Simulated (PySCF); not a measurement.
Chain-length series, n-germane silyl/silyl (end groups after the name). Gas-phase values, no solvent. One relaxed conformer stands for each flexible species; it need not be the lowest. Strings in code marks are SMILES.

Calculation: PySCF with r2SCAN-D4/def2-TZVP // r2SCAN-D4/def2-SVP. Excitations are Tamm–Dancoff values on a coarser integration grid. The basis has no diffuse functions, so Rydberg states are missing or too high.

```csv
n,species,T1 excitation (TDA) (eV)
2,`[SiH3][GeH2][GeH2][SiH3]` (Si–Ge–Ge–Si torsion 178°),5.25
3,"`[SiH3][GeH2][GeH2][GeH2][SiH3]` (Si–Ge–Ge–Ge torsion 175°, Ge–Ge–Ge–Si torsion 178°)",4.88
4,`[SiH3][GeH2][GeH2][GeH2][GeH2][SiH3]`,4.63
5,`[GeH2]([GeH2][GeH2][SiH3])[GeH2][GeH2][SiH3]`,4.43
6,`[SiH3][GeH2][GeH2][GeH2][GeH2][GeH2][GeH2][SiH3]`,4.29
7,`[GeH2]([GeH2][GeH2][GeH2][GeH2][GeH2][GeH2][SiH3])[SiH3]`,4.17
```

Fit the T1 excitation (TDA) to a + b/n by least squares and give the limit of the infinite chain.

a = 3.82 eV and b = 2.99 eV, with a largest residual of 0.07 eV. The limit a is a rough one, since such series level off at large n.
